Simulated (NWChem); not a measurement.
System meant: C4H5NO; SMILES O=CC1=NCC1

Here is an NWChem input.

```
start job
memory heap 200 mb stack 900 mb global 1100 mb
geometry units angstroms noautoz
  O      0.323310    -2.325499     0.000000
  C     -0.515084    -1.461463     0.000000
  C     -0.188219    -0.018621     0.000000
  N     -1.041648     0.947502     0.000000
  C      0.065874     1.926504     0.000000
  C      1.088970     0.763676     0.000000
  H     -1.612809    -1.676583     0.000000
  H      0.053907     2.569720    -0.894310
  H      0.053907     2.569720     0.894310
  H      1.717952     0.658540    -0.896532
  H      1.717952     0.658540     0.896532
end
basis spherical
  * library def2-svp
end
dft
  xc xpbe96 cpbe96
  iterations 4
  mulliken
end
task dft energy
```

End of the output:

```
    Atom       Charge   Shell Charges
 -----------   ------   -------------------------------------------------------
    1 O    8     8.11   1.97  0.93  0.65  2.68  1.85  0.03
    2 C    6     5.91   1.96  0.62  0.32  1.80  1.01  0.20
    3 C    6     6.10   1.96  0.64  0.30  1.95  1.09  0.15
    4 N    7     7.01   1.97  0.83  0.52  2.11  1.51  0.06
    5 C    6     5.96   1.96  0.59  0.30  1.87  1.12  0.11
    6 C    6     6.05   1.96  0.59  0.30  1.93  1.18  0.08
    7 H    1     1.00   0.64  0.30  0.07
    8 H    1     0.97   0.64  0.27  0.07
    9 H    1     0.97   0.64  0.27  0.07
   10 H    1     0.96   0.63  0.26  0.07
   11 H    1     0.96   0.63  0.26  0.07

 center of mass
 --------------
 x =  -0.04394562 y =  -0.10738743 z =   0.00000000

 moments of inertia (a.u.)
 ------------------
         700.774926304959           0.000000000000           0.000000000000
           0.000000000000         166.106927608917           0.000000000000
           0.000000000000           0.000000000000         843.796953499553

     Multipole analysis of the density
     ---------------------------------

     L   x y z        total         alpha         beta         nuclear
     -   - - -        -----         -----         ----         -------
     0   0 0 0     -0.000000    -22.000000    -22.000000     44.000000

     1   1 0 0      0.251008      0.125504      0.125504      0.000000
     1   0 1 0      0.996592      0.498296      0.498296      0.000000
     1   0 0 1     -0.000000     -0.000000     -0.000000      0.000000

     2   2 0 0    -27.423424    -59.939242    -59.939242     92.455060
     2   1 1 0      3.374872     -3.062966     -3.062966      9.500805
     2   1 0 1      0.000000      0.000000      0.000000      0.000000
     2   0 2 0    -28.408212   -201.711038   -201.711038    375.013864
     2   0 1 1      0.000000      0.000000      0.000000      0.000000
     2   0 0 2    -24.755501    -18.104166    -18.104166     11.452832

 ------------------------------------------------------------------------
 dft energy failed                                                                                  0
 ------------------------------------------------------------------------
 ------------------------------------------------------------------------
  current input line :
    24: task dft energy
 ------------------------------------------------------------------------
 ------------------------------------------------------------------------
 This type of error is most commonly associated with calculations not reaching convergence criteria
 ------------------------------------------------------------------------
 For more information see the NWChem manual at https://nwchemgit.github.io

0:dft energy failed:Received an Error in Communication
```

Task: What is wrong, and how is it mended?

Result: The run did not converge; its last values are not results. Cause: the SCF was allowed too few iterations. This input runs:
```
start job
memory heap 200 mb stack 900 mb global 1100 mb
geometry units angstroms noautoz
  O      0.323310    -2.325499     0.000000
  C     -0.515084    -1.461463     0.000000
  C     -0.188219    -0.018621     0.000000
  N     -1.041648     0.947502     0.000000
  C      0.065874     1.926504     0.000000
  C      1.088970     0.763676     0.000000
  H     -1.612809    -1.676583     0.000000
  H      0.053907     2.569720    -0.894310
  H      0.053907     2.569720     0.894310
  H      1.717952     0.658540    -0.896532
  H      1.717952     0.658540     0.896532
end
basis spherical
  O library def2-svp
  C library def2-svp
  N library def2-svp
  H library def2-svp
end
dft
  xc xpbe96 cpbe96
  iterations 150
  mulliken
end
task dft energy
```
It converges to -284.79132 Ha (PBE/def2-SVP).
